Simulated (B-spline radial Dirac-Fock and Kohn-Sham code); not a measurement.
**How the binding energies of Yb³⁺ add up**

System: the Yb³⁺ ion, configuration [Xe] 4f13, inside a Watson sphere of charge -3 and radius 1.8 Å (a model of the Madelung potential; inside it an electron's potential energy is raised by 24.0 eV); nuclear rms radius 5.3108 fm (A = 174).

Method: relaxed Dirac-Fock hole states (ΔSCF) with Breit and QED corrections and a finite nucleus. Computed with an atomic code on a B-spline grid. Correlation and solid-state effects are left out. Energies are counted from the vacuum level.

All terms are in eV, carry their sign (relaxation lowers the binding energy) and add up to the binding energy; ⟨r⟩ is the mean radius of the orbital in the initial state.

```
  subshell  −ε (Koopmans)  relaxation    Breit  self-energy  vacuum polarisation  binding energy  ⟨r⟩ (bohr)
    K (1s)        61715.4      -84.20  -190.66      -121.08                21.63         61341.1       0.020
   L1 (2s)        10592.8      -49.95   -20.76       -16.96                 2.83         10508.0       0.083
L2 (2p1/2)        10080.2      -54.19   -34.41         0.15                 0.08          9991.8       0.069
L3 (2p3/2)         9030.8      -51.56   -21.30        -1.13                -0.11          8956.7       0.076
   M1 (3s)         2452.4      -28.11    -3.67        -3.85                 0.62          2417.4       0.216
M2 (3p1/2)         2226.9      -29.00    -6.31        -0.04                 0.02          2191.6       0.206
M3 (3p3/2)         2000.3      -27.65    -3.59        -0.28                -0.03          1968.8       0.220
M4 (3d3/2)         1621.9      -30.08    -2.66         0.28                -0.03          1589.4       0.193
M5 (3d5/2)         1572.9      -29.58    -1.64         0.15                -0.03          1541.8       0.198
   N1 (4s)          519.2      -11.22    -0.74        -0.91                 0.15           506.5       0.488
N2 (4p1/2)          426.7      -10.93    -1.27         0.00                 0.00           414.5       0.497
N3 (4p3/2)          374.8       -9.92    -0.64        -0.05                -0.01           364.2       0.527
N4 (4d3/2)          222.1       -9.29    -0.34         0.06                -0.01           212.5       0.554
N5 (4d5/2)          212.4       -8.94    -0.14         0.04                -0.01           203.4       0.565
 N6,7 (4f)          24.27       -6.65     0.12         0.03                 0.00           17.76       0.718
   O1 (5s)          73.60       -1.34    -0.10        -0.14                 0.02           72.04       1.208
O2 (5p1/2)          44.90       -1.12    -0.15         0.01                 0.00           43.63       1.337
O3 (5p3/2)          37.89       -0.90    -0.06         0.00                 0.00           36.92       1.433
```

For the deepest level, K (1s), the Breit terms make up -0.311 % of the binding energy, QED -0.162 % and orbital relaxation -0.137 %.

Spin-orbit splittings: 2p 1035.1 eV, 3p 222.8 eV, 3d 47.59 eV, 4p 50.26 eV, 4d 9.14 eV, 5p 6.71 eV.
